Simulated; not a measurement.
All-electron atom: Sg+ in [Rn] 5f14 6d3 7s2.

Calculated with a radial shooting solver on a logarithmic mesh with Libxc functionals: Dirac Kohn-Sham, B86b exchange with PBE correlation, spin-unpolarised, spherical densities, finite nucleus; open shells fill j = l - 1/2 first; Fermi nuclear charge, rms radius 5.97 fm (estimated from 0.836 A^(1/3) + 0.57 fm).

Energy parts (Ry):
| part | energy |
|---|---|
| total | -81495.4349 |
| kinetic | 109924.4232 |
| electron-nucleus | -219710.6334 |
| Hartree | 29552.6310 |
| exchange-correlation | -1261.8557 |

Orbitals (lengths in bohr, moments of r in powers of bohr; r(max) is where P^2 peaks):
orbital	occ.	eigenvalue (Ry)	r(max)	<r>	<1/r>
1s1/2	2	-12137.26	0.006081	0.01088	162.6
2s1/2	2	-2402.065	0.03844	0.04470	42.72
2p1/2	2	-2333.638	0.02596	0.03523	42.99
2p3/2	4	-1747.719	0.03692	0.04757	26.91
3s1/2	2	-633.3453	0.1098	0.1176	15.19
3p1/2	2	-600.6006	0.1004	0.1093	15.16
3p3/2	4	-460.7396	0.1218	0.1313	10.88
3d3/2	4	-409.4125	0.09254	0.1122	10.79
3d5/2	6	-383.9177	0.09793	0.1184	10.07
4s1/2	2	-175.0879	0.2431	0.2528	6.496
4p1/2	2	-159.4166	0.2377	0.2488	6.403
4p3/2	4	-120.4762	0.2774	0.2897	4.944
4d3/2	4	-95.94263	0.2635	0.2820	4.774
4d5/2	6	-89.30512	0.2741	0.2933	4.522
4f5/2	6	-57.00959	0.2262	0.2738	4.298
4f7/2	8	-55.10510	0.2307	0.2791	4.203
5s1/2	2	-42.86445	0.4890	0.5067	2.978
5p1/2	2	-36.11499	0.4958	0.5181	2.870
5p3/2	4	-25.50818	0.5726	0.6018	2.304
5d3/2	4	-15.65772	0.5984	0.6470	2.091
5d5/2	6	-14.11643	0.6214	0.6740	1.987
6s1/2	2	-7.21927	1.001	1.084	1.267
6p1/2	2	-5.03255	1.067	1.182	1.147
6p3/2	4	-3.18913	1.277	1.442	0.9010
5f5/2	6	-2.91716	0.6977	0.8528	1.541
5f7/2	8	-2.64537	0.7122	0.8769	1.497
7s1/2	2	-1.02577	2.464	2.813	0.4500
6d3/2	3	-0.91239	1.656	2.096	0.6134
6d5/2	0	-0.79821	1.766	2.254	0.5680

The highest occupied level is 6d3/2 at -12.414 eV. The density falls to 0.001 e/bohr^3 at r = 4.44 bohr.

The run behind this took 0.2 s (wall time) on one thread (processor not recorded).
